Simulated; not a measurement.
Results of a calculation; reference values are marked as such.
Species: Pa II. Configuration: [Rn] 5f2 7s2 (the NIST ground configuration). Code: a radial shooting solver on a logarithmic mesh with Libxc functionals. Model: scalar-relativistic Kohn-Sham, r2SCAN, spin-polarised, spherical densities, finite nucleus; open shells are filled with parallel spins first (spin-orbit coupling, left out, can overturn this in heavy ions); meta-GGA in the generalised Kohn-Sham scheme; Fermi nuclear charge, rms radius 5.6995 fm.

Normalised radial functions P(r) = r R(r), r in bohr:

r,6s up
0.001674,0.0863
0.002306,0.1016
0.00315,0.1155
0.004338,0.1255
0.005974,0.1260
0.008162,0.1108
0.01124,0.0714
0.01548,0.0035
0.02115,-0.0836
0.02912,-0.1662
0.0401,-0.1873
0.05479,-0.0940
0.07545,0.1080
0.1039,0.2650
0.142,0.1591
0.1955,-0.2010
0.2692,-0.3674
0.3678,0.0140
0.5065,0.5165
0.6975,0.3177
0.9605,-0.4880
1.312,-0.9757
1.807,-0.7823
2.489,-0.3333
3.4,-0.0781
4.682,-0.0089
6.448,-0.0004
8.809,0.0000
12.13,0.0000

6s up: eigenvalue -54.674 eV, 5 radial nodes at r = 0.0157, 0.0644, 0.165, 0.365, 0.799 bohr, <r> = 1.51 bohr, 90 % of the charge inside 2.15 bohr.

The calculation behind this took 0.41 s of wall time on one thread of Arm Neoverse N1. The host was shared with other jobs, which can slow a run.
